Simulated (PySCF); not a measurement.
B3LYP has the VWN-RPA correlation part, as in Gaussian. 

Computed with B3LYP-D3(BJ)/def2-TZVP // PBE0-D3(BJ)/def2-SVP (PySCF).

```python
import json, numpy as np
from pyscf import gto, dft
from fastk import lowrank_exchange
atoms = """
Al    -0.095124     0.008678     0.275605
C     -2.007979     0.373352    -0.100468
H     -2.161004     1.177116    -0.842772
H     -2.521975     0.706205     0.819079
H     -2.565660    -0.511749    -0.454643
C      1.080903     1.583883     0.530184
H      0.907828     2.392029    -0.203817
H      2.156123     1.334422     0.502969
H      0.897916     2.038594     1.520068
C      0.331623    -1.661602     1.241304
H      1.410514    -1.892521     1.231904
H     -0.198356    -2.546495     0.846748
H      0.036552    -1.580737     2.302681
C     -0.132732    -1.321130    -2.465800
O      0.563663    -0.446091    -1.588660
H     -1.034851    -0.843013    -2.876950
H     -0.430477    -2.193073    -1.870667
H      0.530186    -1.652164    -3.278467
H      0.899808     0.331214    -2.052048
"""
def scf(charge, spin, dm0=None):
    mol = gto.M(atom=atoms, basis='def2-tzvp', ecp={}, charge=charge, spin=spin, verbose=4, max_memory=7560)
    mf = dft.KS(mol, xc='b3lyp').density_fit(auxbasis="def2-universal-jkfit")
    mf.disp = 'd3bj'
    mf.grids.level = 3
    mf.conv_tol = 1e-8
    mf.max_cycle = 60
    mf.kernel(dm0)
    if not mf.converged:
        mf = mf.newton().run(mf.mo_coeff, mf.mo_occ).undo_soscf()
    return mf
mf = scf(0, 0)
lowrank_exchange(mf)  # same exchange matrices as the stock routine, built faster for response steps
e, occ = np.ravel(mf.mo_energy), np.ravel(mf.mo_occ)
ev = 27.211386245988
occupied, empty = np.sort(e[occ > 0]) * ev, np.sort(e[occ == 0]) * ev
print("highest occupied levels (eV):", np.round(occupied[-6:], 3))
print("lowest empty levels (eV):", np.round(empty[:6], 3))
res = dict(converged=bool(mf.converged), energy=mf.e_tot, dispersion=float(mf.get_dispersion()) if mf.do_disp() else 0.0, nlc=bool(mf.do_nlc()), nao=mf.mol.nao, cycles=mf.cycles,
           occupied=occupied[-8:].tolist(), empty=empty[:8].tolist(), dipole=mf.dip_moment().tolist(), s2=float(mf.spin_square()[0]),
           mulliken=mf.mulliken_pop(verbose=3)[1].tolist(), meta_lowdin=mf.mulliken_meta(verbose=3)[1].tolist())
mf.grids = dft.gen_grid.Grids(mf.mol).set(level=1).build()  # coarser grid for the response steps
for singlet, n in ((True, 6), (False, 3)):
    td = mf.TDA(); td.singlet = singlet; td.nstates = n; td.conv_tol = 1e-4; td.kernel(); td.analyze(verbose=3)
    res["singlets" if singlet else "triplets"] = dict(e=(td.e * ev).tolist(), converged=np.ravel(td.converged).tolist(), f=td.oscillator_strength().tolist() if singlet else None)
dm = mf.make_rdm1()
res["vertical"] = []
for charge, spin in [(1, 1)]:
    ion = scf(charge, spin, np.array([dm / 2, dm / 2]) if dm.ndim == 2 else dm.sum(0))
    res["vertical"].append(dict(charge=charge, spin=spin, energy=ion.e_tot, converged=bool(ion.converged), s2=float(ion.spin_square()[0]), homo=float(np.ravel(ion.mo_energy)[np.ravel(ion.mo_occ) > 0].max() * ev)))
json.dump(res, open("result.json", "w"))
```

Output (fastk is a local helper that only speeds up exchange builds; the second block of atomic charges is the meta-Löwdin one):

```
nuclear repulsion = 311.619420418189
number of shells = 120
number of NR pGTOs = 397
number of NR cGTOs = 270
basis = def2-tzvp
ecp = {}

******** <class 'pyscf.df.df_jk.DFRKS'> ********
method = DFRKS
initial guess = minao
damping factor = 0
level_shift factor = 0
DIIS = <class 'pyscf.scf.diis.CDIIS'>
diis_start_cycle = 1
diis_space = 8
diis_damp = 0
SCF conv_tol = 1e-08
SCF conv_tol_grad = None
SCF max_cycles = 60
direct_scf = False
XC library pyscf.dft.libxc version 7.1.2
    S. Lehtola, C. Steigemann, M. J. T. Oliveira, and M. A. L. Marques,  SoftwareX 7, 1–5 (2018)
XC functionals = b3lyp
    P. J. Stephens, F. J. Devlin, C. F. Chabalowski, and M. J. Frisch,  J. Phys. Chem. 98, 11623 (1994)
radial grids:
    Treutler-Ahlrichs [JCP 102, 346 (1995); DOI:10.1063/1.469408] (M4) radial grids

becke partition: Becke, JCP 88, 2547 (1988); DOI:10.1063/1.454033
grids dens level: 3
symmetrized grids: False
small_rho_cutoff = 0
Initial guess from minao.
tot grids = 217240
******** <class 'pyscf.df.df.DF'> ********
auxbasis = def2-universal-jkfit
Calc dispersion correction with DFTD3.
Parameters: xc=b3lyp, version=d3bj, atm=False
init E= -477.987917538434
  HOMO = -0.332876743578069  LUMO = -0.0389132547306558  gap/eV = 7.99915
cycle= 1 E= -477.914786762863  delta_E= 0.0731  |g|= 0.881  |ddm|= 2.88
  HOMO = -0.12776034019396  LUMO = 0.00738899003133668  gap/eV = 3.67760
cycle= 2 E= -477.766306572605  delta_E= 0.148  |g|= 1.19  |ddm|= 1.84
  HOMO = -0.242536101226551  LUMO = -0.0201641315402483  gap/eV = 6.05105
cycle= 3 E= -478.091130624071  delta_E= -0.325  |g|= 0.111  |ddm|= 1.19
  HOMO = -0.244850425195609  LUMO = -0.012512513358408  gap/eV = 6.32224
cycle= 4 E= -478.092885320128  delta_E= -0.00175  |g|= 0.0539  |ddm|= 0.094
  HOMO = -0.240800629307278  LUMO = -0.011928786352925  gap/eV = 6.22792
cycle= 5 E= -478.093451519095  delta_E= -0.000566  |g|= 0.00658  |ddm|= 0.0357
  HOMO = -0.241816996089076  LUMO = -0.012400874824181  gap/eV = 6.24273
cycle= 6 E= -478.093461707742  delta_E= -1.02e-05  |g|= 0.00149  |ddm|= 0.00719
  HOMO = -0.24171549922674  LUMO = -0.0124229797209166  gap/eV = 6.23937
cycle= 7 E= -478.093462174125  delta_E= -4.66e-07  |g|= 0.000361  |ddm|= 0.00136
  HOMO = -0.241740426334758  LUMO = -0.0124126083846659  gap/eV = 6.24033
cycle= 8 E= -478.093462200769  delta_E= -2.66e-08  |g|= 0.000118  |ddm|= 0.000288
  HOMO = -0.241743874225109  LUMO = -0.0124192359965502  gap/eV = 6.24024
cycle= 9 E= -478.09346220404  delta_E= -3.27e-09  |g|= 1.7e-05  |ddm|= 9.41e-05
  HOMO = -0.241740551344769  LUMO = -0.0124171475675025  gap/eV = 6.24021
Extra cycle  E= -478.093462204038  delta_E= 2.16e-12  |g|= 1.84e-05  |ddm|= 3.36e-05
converged SCF energy = -478.093462204038
highest occupied levels (eV): [-9.786 -9.688 -9.639 -8.747 -6.693 -6.578]
lowest empty levels (eV): [-0.338  0.745  1.096  1.505  1.809  2.224]
Calc dispersion correction with DFTD3.
Parameters: xc=b3lyp, version=d3bj, atm=False
Dipole moment(X, Y, Z, Debye):  0.66700, -0.76190, -4.49255
 ** Mulliken atomic charges  **
charge of    0Al =      0.59322
charge of    1C =     -0.57995
charge of    2H =      0.09638
charge of    3H =      0.11168
charge of    4H =      0.09537
charge of    5C =     -0.59860
charge of    6H =      0.09339
charge of    7H =      0.10716
charge of    8H =      0.11236
charge of    9C =     -0.58556
charge of   10H =      0.10551
charge of   11H =      0.09189
charge of   12H =      0.10804
charge of   13C =     -0.18161
charge of   14O =     -0.33048
charge of   15H =      0.14111
charge of   16H =      0.14625
charge of   17H =      0.13392
charge of   18H =      0.33991
 ** Mulliken atomic charges  **
charge of    0Al =      0.82835
charge of    1C =     -0.65996
charge of    2H =      0.09712
charge of    3H =      0.11202
charge of    4H =      0.09781
charge of    5C =     -0.66107
charge of    6H =      0.09540
charge of    7H =      0.10234
charge of    8H =      0.11438
charge of    9C =     -0.65586
charge of   10H =      0.10479
charge of   11H =      0.09845
charge of   12H =      0.11134
charge of   13C =     -0.10860
charge of   14O =     -0.42918
charge of   15H =      0.12154
charge of   16H =      0.14184
charge of   17H =      0.12059
charge of   18H =      0.36870
tot grids = 64392

******** <class 'pyscf.tdscf.rks.TDA'> for <class 'pyscf.df.df_jk.DFRKS'> ********
nstates = 6 singlet
deg_eia_thresh = 1.000e-03
wfnsym = None
conv_tol = 0.0001
eigh lindep = 1e-12
eigh level_shift = 0
eigh max_cycle = 100

Excitation energies (eV)
[5.44569403 5.52084116 6.44381858 6.60935658 6.84764274 6.97022403]

** Singlet excitation energies and oscillator strengths **
Excited State   1:      5.44569 eV    227.67 nm  f=0.0123
Excited State   2:      5.52084 eV    224.57 nm  f=0.0134
Excited State   3:      6.44382 eV    192.41 nm  f=0.0494
Excited State   4:      6.60936 eV    187.59 nm  f=0.0419
Excited State   5:      6.84764 eV    181.06 nm  f=0.0145
Excited State   6:      6.97022 eV    177.88 nm  f=0.0597

******** <class 'pyscf.tdscf.rks.TDA'> for <class 'pyscf.df.df_jk.DFRKS'> ********
nstates = 3 triplet
deg_eia_thresh = 1.000e-03
wfnsym = None
conv_tol = 0.0001
eigh lindep = 1e-12
eigh level_shift = 0
eigh max_cycle = 100

Excitation energies (eV)
[5.35609696 5.42540451 6.23352455]

** Triplet excitation energies and oscillator strengths **
Excited State   1:      5.35610 eV    231.48 nm  f=0.0000
Excited State   2:      5.42540 eV    228.53 nm  f=0.0000
Excited State   3:      6.23352 eV    198.90 nm  f=0.0000

nuclear repulsion = 311.619420418189
number of shells = 120
number of NR pGTOs = 397
number of NR cGTOs = 270
basis = def2-tzvp
ecp = {}

******** <class 'pyscf.df.df_jk.DFUKS'> ********
method = DFUKS
initial guess = minao
damping factor = 0
level_shift factor = 0
DIIS = <class 'pyscf.scf.diis.CDIIS'>
diis_start_cycle = 1
diis_space = 8
diis_damp = 0
SCF conv_tol = 1e-08
SCF conv_tol_grad = None
SCF max_cycles = 60
direct_scf = False
number electrons alpha = 29  beta = 28
XC library pyscf.dft.libxc version 7.1.2
    S. Lehtola, C. Steigemann, M. J. T. Oliveira, and M. A. L. Marques,  SoftwareX 7, 1–5 (2018)
XC functionals = b3lyp
    P. J. Stephens, F. J. Devlin, C. F. Chabalowski, and M. J. Frisch,  J. Phys. Chem. 98, 11623 (1994)
radial grids:
    Treutler-Ahlrichs [JCP 102, 346 (1995); DOI:10.1063/1.469408] (M4) radial grids

becke partition: Becke, JCP 88, 2547 (1988); DOI:10.1063/1.454033
grids dens level: 3
symmetrized grids: False
small_rho_cutoff = 0
tot grids = 217240
******** <class 'pyscf.df.df.DF'> ********
auxbasis = def2-universal-jkfit
Calc dispersion correction with DFTD3.
Parameters: xc=b3lyp, version=d3bj, atm=False
init E= -478.093462204038
  alpha nocc = 29  HOMO = -0.241743209459979  LUMO = -0.0124191242594723
  beta  nocc = 28  HOMO = -0.245948800025442  LUMO = -0.241743209459979

WARN: HOMO -0.241743209459979 >= LUMO -0.241743209459979

cycle= 1 E= -477.725957854844  delta_E= 0.368  |g|= 0.258  |ddm|= 0.469
  alpha nocc = 29  HOMO = -0.467797789208383  LUMO = -0.181073870179535
  beta  nocc = 28  HOMO = -0.490090158621237  LUMO = -0.462033623036893
  HOMO = -0.467797789208  LUMO = -0.462033623037  gap/eV = 0.15685
cycle= 2 E= -477.563271173896  delta_E= 0.163  |g|= 0.571  |ddm|= 0.847
  alpha nocc = 29  HOMO = -0.493121988223291  LUMO = -0.167680008530191
  beta  nocc = 28  HOMO = -0.460352505165517  LUMO = -0.427112010926131
  HOMO = -0.460352505166  LUMO = -0.427112010926  gap/eV = 0.90452
cycle= 3 E= -477.750819978493  delta_E= -0.188  |g|= 0.195  |ddm|= 0.672
  alpha nocc = 29  HOMO = -0.459742739843542  LUMO = -0.159281032551667
  beta  nocc = 28  HOMO = -0.425594587258749  LUMO = -0.410076536443764
  HOMO = -0.425594587259  LUMO = -0.410076536444  gap/eV = 0.42227
cycle= 4 E= -477.770958090896  delta_E= -0.0201  |g|= 0.0625  |ddm|= 0.157
  alpha nocc = 29  HOMO = -0.446710126712266  LUMO = -0.157712626608173
  beta  nocc = 28  HOMO = -0.421012029312335  LUMO = -0.402556443990212
  HOMO = -0.421012029312  LUMO = -0.40255644399  gap/eV = 0.50220
cycle= 5 E= -477.769703270351  delta_E= 0.00125  |g|= 0.0761  |ddm|= 0.103
  alpha nocc = 29  HOMO = -0.440378017288403  LUMO = -0.156475684715963
  beta  nocc = 28  HOMO = -0.422694142935138  LUMO = -0.398574802318979
  HOMO = -0.422694142935  LUMO = -0.398574802319  gap/eV = 0.65632
cycle= 6 E= -477.773699912844  delta_E= -0.004  |g|= 0.021  |ddm|= 0.115
  alpha nocc = 29  HOMO = -0.441149125013787  LUMO = -0.157175806117852
  beta  nocc = 28  HOMO = -0.425559519289183  LUMO = -0.397160326359759
  HOMO = -0.425559519289  LUMO = -0.39716032636  gap/eV = 0.77278
cycle= 7 E= -477.773953049607  delta_E= -0.000253  |g|= 0.0123  |ddm|= 0.021
  alpha nocc = 29  HOMO = -0.442495481010731  LUMO = -0.157129954680586
  beta  nocc = 28  HOMO = -0.42645261104734  LUMO = -0.396825671023945
  HOMO = -0.426452611047  LUMO = -0.396825671024  gap/eV = 0.80619
cycle= 8 E= -477.774022683235  delta_E= -6.96e-05  |g|= 0.0106  |ddm|= 0.0136
  alpha nocc = 29  HOMO = -0.443925404338934  LUMO = -0.157307835947941
  beta  nocc = 28  HOMO = -0.426916734946131  LUMO = -0.396417214560039
  HOMO = -0.426916734946  LUMO = -0.39641721456  gap/eV = 0.82993
cycle= 9 E= -477.774098575177  delta_E= -7.59e-05  |g|= 0.00968  |ddm|= 0.0205
  alpha nocc = 29  HOMO = -0.445846096360846  LUMO = -0.157424355652138
  beta  nocc = 28  HOMO = -0.427207435286341  LUMO = -0.396065914272974
  HOMO = -0.427207435286  LUMO = -0.396065914273  gap/eV = 0.84740
cycle= 10 E= -477.774167032159  delta_E= -6.85e-05  |g|= 0.00776  |ddm|= 0.0195
  alpha nocc = 29  HOMO = -0.449171125149052  LUMO = -0.157786896299457
  beta  nocc = 28  HOMO = -0.427878342197414  LUMO = -0.395715737384554
  HOMO = -0.427878342197  LUMO = -0.395715737385  gap/eV = 0.87519
cycle= 11 E= -477.774242956932  delta_E= -7.59e-05  |g|= 0.00335  |ddm|= 0.0307
  alpha nocc = 29  HOMO = -0.451062123158218  LUMO = -0.157958643562472
  beta  nocc = 28  HOMO = -0.428341328355153  LUMO = -0.395451996278927
  HOMO = -0.428341328355  LUMO = -0.395451996279  gap/eV = 0.89496
cycle= 12 E= -477.774258009543  delta_E= -1.51e-05  |g|= 0.000818  |ddm|= 0.0211
  alpha nocc = 29  HOMO = -0.450934261377489  LUMO = -0.157965968914125
  beta  nocc = 28  HOMO = -0.428168064384108  LUMO = -0.395449223041585
  HOMO = -0.428168064384  LUMO = -0.395449223042  gap/eV = 0.89033
cycle= 13 E= -477.774258398913  delta_E= -3.89e-07  |g|= 0.000219  |ddm|= 0.00149
  alpha nocc = 29  HOMO = -0.4508939087938  LUMO = -0.157966271001373
  beta  nocc = 28  HOMO = -0.428131498693867  LUMO = -0.395493262220527
  HOMO = -0.428131498694  LUMO = -0.395493262221  gap/eV = 0.88813
cycle= 14 E= -477.774258411263  delta_E= -1.24e-08  |g|= 0.000194  |ddm|= 0.000773
  alpha nocc = 29  HOMO = -0.450972422605011  LUMO = -0.157982939213525
  beta  nocc = 28  HOMO = -0.428174339675591  LUMO = -0.39547504762745
  HOMO = -0.428174339676  LUMO = -0.395475047627  gap/eV = 0.88979
cycle= 15 E= -477.77425842059  delta_E= -9.33e-09  |g|= 0.000136  |ddm|= 0.00135
  alpha nocc = 29  HOMO = -0.450911693108356  LUMO = -0.157971505898349
  beta  nocc = 28  HOMO = -0.428139306972124  LUMO = -0.39548126823011
  HOMO = -0.428139306972  LUMO = -0.39548126823  gap/eV = 0.88867
cycle= 16 E= -477.77425844482  delta_E= -2.42e-08  |g|= 2.18e-05  |ddm|= 0.000762
  alpha nocc = 29  HOMO = -0.450909359511271  LUMO = -0.157972374793588
  beta  nocc = 28  HOMO = -0.42814390112349  LUMO = -0.395481630283961
  HOMO = -0.428143901123  LUMO = -0.395481630284  gap/eV = 0.88879
cycle= 17 E= -477.774258444967  delta_E= -1.47e-10  |g|= 1.28e-05  |ddm|= 3.86e-05
  alpha nocc = 29  HOMO = -0.450909486941831  LUMO = -0.157972351378361
  beta  nocc = 28  HOMO = -0.428144607695374  LUMO = -0.395481398977099
  HOMO = -0.428144607695  LUMO = -0.395481398977  gap/eV = 0.88881
Extra cycle  E= -477.774258444663  delta_E= 3.04e-10  |g|= 2.5e-05  |ddm|= 3.07e-05
converged SCF energy = -477.774258444663  <S^2> = 0.75630496  2S+1 = 2.0062951
```

Cost: very roughly 7 core-minutes.
